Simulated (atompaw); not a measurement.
## Varying the PAW (atompaw) potential for Ge (Z = 32)

Base potential:

* Element: germanium
* Generator: atompaw 4.2.0.5
* Type: PAW
* Functional: LDA (PW92)
* Relativity: scalar-relativistic
* Frozen core: [Ar] 3d10
* Valence charge: 4
* Reference configuration: 4s1.75 4p2.25
* Partial waves: 4s (bound): rc 1.95 bohr; 4s channel at 3.4 Ry: rc 1.60 bohr; 4p (bound): rc 1.95 bohr; 4p channel at 2.05 Ry: rc 1.95 bohr; 4d channel at 0.1 Ry: rc 1.95 bohr; 4d channel at 0.6 Ry: rc 1.95 bohr
* Local potential: bessel scheme, radius 1.60 bohr
* Core correction: smooth core density matched at 1.95 bohr
* Augmentation charge: sinc compensation charge, radius 1.55 bohr; PAW radius 1.95 bohr; waves and projectors: custom rrkj vanderbiltortho

All-electron outer shells of the reference configuration (LDA (PW92), scalar-relativistic, ld1.x):

```csv
shell,level (eV),outermost node (bohr),outermost maximum (bohr)
3p,-115.84,0.23,0.54
3d,-30.00,–,0.50
4s,-12.20,0.77,1.73
4p,-4.22,0.82,2.19
```

Cutoffs, loose and tight: the cutoffs (Ry, on a coarse ladder) from which the occupation-weighted sum of valence levels, in a spherical-Bessel basis at the reference potential, stays within 10 and 1 mRy of its value at 400 Ry. They see the waves, projectors and local potential, not the compensation charge or the core. A dash means not determined.

A true bound ghost makes a file unfit for plane-wave use even where its test errors are small: the radial tests pick states by their node count and pass the ghost by.

| change | outcome | cutoff, loose | cutoff, tight | bound ghosts |
| --- | --- | --- | --- | --- |
| base | generated | 6 Ry | 12 Ry | d |
| wave 4p channel at 2.05 Ry: rc 1.95 bohr becomes 4p channel at 0.1 Ry: rc 1.95 bohr | generated | 6 Ry | 12 Ry | d |
| wave 4p (bound): rc 1.95 bohr becomes 4p (bound): rc 1.38 bohr | generated | 18 Ry | 35 Ry | d |
| augmentation sinc compensation charge, radius 0.92 bohr; PAW radius 1.95 bohr; waves and projectors: custom rrkj vanderbiltortho | generated, no UPF (negative core plus compensation charge) | 6 Ry | 12 Ry | d |
| local potential bessel scheme, radius 1.14 bohr | generated | 6 Ry | 12 Ry | d |
| functional PBEsol; removed wave 4d channel at 0.6 Ry: rc 1.95 bohr | generated | 6 Ry | 12 Ry | none |
| reference 4s2 4p2; removed wave 4d channel at 0.6 Ry: rc 1.95 bohr | generated | 6 Ry | 12 Ry | none |
| core correction smooth core density matched at 1.10 bohr | generated | 6 Ry | 12 Ry | d |

What comes out with this change to the base: augmentation sinc compensation charge, radius 1.55 bohr; PAW radius 1.95 bohr; waves and projectors: custom polynom2 7 10 vanderbiltortho?

outcome: generated; cutoff, loose: 10 Ry; cutoff, tight: 15 Ry; bound ghosts: d.

What comes out with this change to the base: all radii scaled by about 1.05 (s 2.04, p 2.04, d 2.04 bohr); local potential bessel scheme, radius 1.68 bohr; augmentation sinc compensation charge, radius 1.62 bohr; PAW radius 2.04 bohr; waves and projectors: custom rrkj vanderbiltortho; core correction smooth core density matched at 2.04 bohr?

outcome: generated; cutoff, loose: 8 Ry; cutoff, tight: 15 Ry; bound ghosts: d.

What comes out with this change to the base: wave 4p channel at 2.05 Ry: rc 1.95 bohr becomes 4p channel at 2.05 Ry: rc 1.14 bohr?

outcome: failed: atompaw: The overlap operator has at least one negative eigenvalue!. Cause: the overlap operator built from these waves and projectors is not positive definite.

Run times: 11 timed runs behind this (1 unconverged or failed) lasted 9.9 to 12 s of wall time each (median 11 s), on one thread (processor not recorded).
